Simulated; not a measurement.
Program: an electronic-structure code.

The input (input.yaml):

```yaml
crystal:
  lattice:
    - [5.543717, 0.0, 0.0]
    - [2.771859, 4.801, 0.0]
    - [0.0, 0.0, 15.526426]
  atoms:
    - { symbol: Pt, position: [0.1666667, 0.1666667, 0.0644063] }
    - { symbol: Pt, position: [0.6666667, 0.1666667, 0.0644063] }
    - { symbol: Pt, position: [0.1666667, 0.6666667, 0.0644063] }
    - { symbol: Pt, position: [0.6666667, 0.6666667, 0.0644063] }
    - { symbol: Pt, position: [-0.16071947, 0.32978047, 0.20800012] }
    - { symbol: Pt, position: [0.34430754, 0.32779364, 0.20938168] }
    - { symbol: Pt, position: [-0.16076783, 0.83077389, 0.20800751] }
    - { symbol: Pt, position: [0.34443316, 0.82775071, 0.21138444] }
    - { symbol: Pt, position: [0.01985406, -0.01025415, 0.34962422] }
    - { symbol: Pt, position: [0.50800651, -0.00374826, 0.36079739] }
    - { symbol: Pt, position: [0.0023334, 0.49847973, 0.34899056] }
    - { symbol: Pt, position: [0.50788868, 0.49527431, 0.36076392] }
    - { symbol: C, position: [0.52881515, 0.23535957, 0.45491415] }
    - { symbol: H, position: [0.7249851, 0.13733383, 0.49223258] }
    - { symbol: H, position: [0.34231109, 0.32862623, 0.49654886] }
basis:
  ecutwfc: 420.0
kpoints:
  mp_grid: { grid: [4, 4, 1] }
hamiltonian:
  xc: lda
scf:
  occupations: { method: gaussian, width: 0.05 }
  lower_state_search: "off"
  max_iter: 79
neb:
  images: 3
  f_tol: 0.05
  max_iterations: 8
  order_check: false
  constraints: [{ sites: [0, 1, 2, 3] }]
  final_atoms:
    - { symbol: Pt, position: [0.16666666, 0.16666666, 0.06440632] }
    - { symbol: Pt, position: [0.66666668, 0.16666666, 0.06440632] }
    - { symbol: Pt, position: [0.16666663, 0.66666665, 0.06440632] }
    - { symbol: Pt, position: [0.66666664, 0.66666665, 0.06440632] }
    - { symbol: Pt, position: [-0.17346941, 0.33673554, 0.21055203] }
    - { symbol: Pt, position: [0.32509369, 0.3371179, 0.2086737] }
    - { symbol: Pt, position: [-0.17356536, 0.83679989, 0.21323365] }
    - { symbol: Pt, position: [0.32515227, 0.83781852, 0.20867002] }
    - { symbol: Pt, position: [-0.02434785, 0.0113803, 0.36261405] }
    - { symbol: Pt, position: [0.48664912, 0.00671703, 0.35785429] }
    - { symbol: Pt, position: [-0.02430953, 0.51303466, 0.36261748] }
    - { symbol: Pt, position: [0.48570024, 0.50717982, 0.35232644] }
    - { symbol: C, position: [0.15716979, 0.17146522, 0.43441352] }
    - { symbol: H, position: [1.16438309, -0.33215047, 0.41736103] }
    - { symbol: H, position: [0.1685221, 0.16576523, 0.50517624] }
  n_images: 5
```

Command:

```bash
$ dft run input.yaml --threads 4 --pin off --max-ram 10240MiB --backend cpu --events-out ev --progress --plain --runs-dir out
```

Question: What does the program answer?

Answer: The input was rejected before any iteration.

```
Error: YAML parse error: error: line 54 column 3: unknown field `n_images`, expected one of images, spring, climbing, order_check, relax_end_points, f_tol, exx_force_gate, max_iterations, max_displacement, density_extrapolation, optimiser, initial_path, freeze_fraction, magnetization_jump, magnetization_bend, levels_near_fermi, parallel_images, constraints, final_atoms
  --> <input>:54:3
   |
52 |     - { symbol: H, position: [1.16438309, -0.33215047, 0.41736103] …
53 |     - { symbol: H, position: [0.1685221, 0.16576523, 0.50517624] }
54 |   n_images: 5
   |   ^ unknown field `n_images`, expected one of images, spring, climbing, order_check, relax_end_points, f_tol, exx_force_gate, max_iterations, max_displacement, density_extrapolation, optimiser, initial_path, freeze_fraction, magnetization_jump, magnetization_bend, levels_near_fermi, parallel_images, constraints, final_atoms
55 | checkpoint: { write: ck, compress: false, write_wavefunctions: fals…
```

The LDA path search behind this (15 atoms in its input) lasted 0.03 s of wall time on 4 threads of Intel Xeon Platinum 8259CL (Skylake/Cascade Lake). The host was shared, so the time is rough. The program was a development build.
